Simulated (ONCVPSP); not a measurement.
**Scattering properties, ONCV potential for promethium (Pm)**

ONCVPSP 4.0.1 input, shortened (lines: element, Z, core and valence counts, functional; n l f; lmax; l rc ep ncon nbas qcut; lloc lpopt rc5 dvloc0; l nproj debl; icmod fcfact rcfact), PBEsol, scalar-relativistic:

```
  Pm 61.00    8    5  -116133      upf
    1    0    2.00
    2    0    2.00
    2    1    6.00
    3    0    2.00
    3    1    6.00
    3    2   10.00
    4    0    2.00
    4    1    6.00
    4    2   10.00
    4    3    5.00
    5    0    2.00
    5    1    6.00
    6    0    0.50
    3
    0    2.10    0.00    4    8    5.50
    1    2.20    0.00    3    7    5.80
    2    0.95    0.00    4    9   19.30
    3    1.55    0.00    4    8   12.80
    4    5    0.90   -1.00
    0    2    2.50
    1    2    3.90
    2    2    2.50
    3    2    3.50
    3    5.00    1.35
```

In the d channel the program set the typed energies aside and used -4.853, 0.250 Ha.

The phase is arctan(r·R′/R) of the radial function R(r), unwrapped; energies in Ha, scanned from -6 to 5 Ha. A pole is an energy at which the radial function vanishes at the test radius. The pseudo phase is shifted by a multiple of π to meet the all-electron one at the reference energy, and phase errors are pseudo minus all-electron; the curves can meet again beyond the range given. Levels narrower than the energy grid can be missing from the lists of poles.

Question: For each channel, where are the poles, and over which energies does the pseudopotential scatter like the atom?

Answer:

```csv
channel,radius (bohr),reference energy (Ha),"poles, all-electron","poles, pseudo",unbroken range about the reference energy with phases within 0.05 rad,phase error 1 Ha above the reference energy (rad)
s,2.13,-0.40,"-1.46, 4.55","-1.46, 4.26",the whole range,-0.002
p,2.23,-1.18,"-0.62, 4.80","-0.67, -0.57, 4.77",below -0.6,-3.139
d,0.97,-4.85,-2.44,-2.44,the whole range,+0.000
f,1.58,-0.43,0.01,0.01,the whole range,+0.000
```

Note: ghosts flagged at negative energy: s at -339.6 eV, p at -16.8 eV; no localised positive-energy state flagged. A true bound ghost makes a file unfit for plane-wave use.

Phases in the f channel:

```json
{"E (Ha)": "-5.96", "all-electron": "1.347", "pseudo": "1.347"}
{"E (Ha)": "-5.40", "all-electron": "1.333", "pseudo": "1.333"}
{"E (Ha)": "-4.84", "all-electron": "1.316", "pseudo": "1.316"}
{"E (Ha)": "-4.28", "all-electron": "1.294", "pseudo": "1.294"}
{"E (Ha)": "-3.72", "all-electron": "1.267", "pseudo": "1.267"}
{"E (Ha)": "-3.16", "all-electron": "1.231", "pseudo": "1.231"}
{"E (Ha)": "-2.60", "all-electron": "1.177", "pseudo": "1.177"}
{"E (Ha)": "-2.04", "all-electron": "1.087", "pseudo": "1.087"}
{"E (Ha)": "-1.48", "all-electron": "0.892", "pseudo": "0.892"}
{"E (Ha)": "-0.92", "all-electron": "0.158", "pseudo": "0.158"}
{"E (Ha)": "-0.36", "all-electron": "-1.263", "pseudo": "-1.263"}
{"E (Ha)": "0.20", "all-electron": "-1.667", "pseudo": "-1.667"}
{"E (Ha)": "0.76", "all-electron": "-1.880", "pseudo": "-1.880"}
{"E (Ha)": "1.32", "all-electron": "-2.130", "pseudo": "-2.129"}
{"E (Ha)": "1.88", "all-electron": "-2.604", "pseudo": "-2.603"}
{"E (Ha)": "2.44", "all-electron": "-3.453", "pseudo": "-3.453"}
{"E (Ha)": "3.00", "all-electron": "-4.057", "pseudo": "-4.057"}
{"E (Ha)": "3.56", "all-electron": "-4.324", "pseudo": "-4.324"}
{"E (Ha)": "4.12", "all-electron": "-4.462", "pseudo": "-4.462"}
{"E (Ha)": "4.68", "all-electron": "-4.546", "pseudo": "-4.545"}
```

The ONCVPSP run behind this took 8.9 s on one thread (processor not recorded).
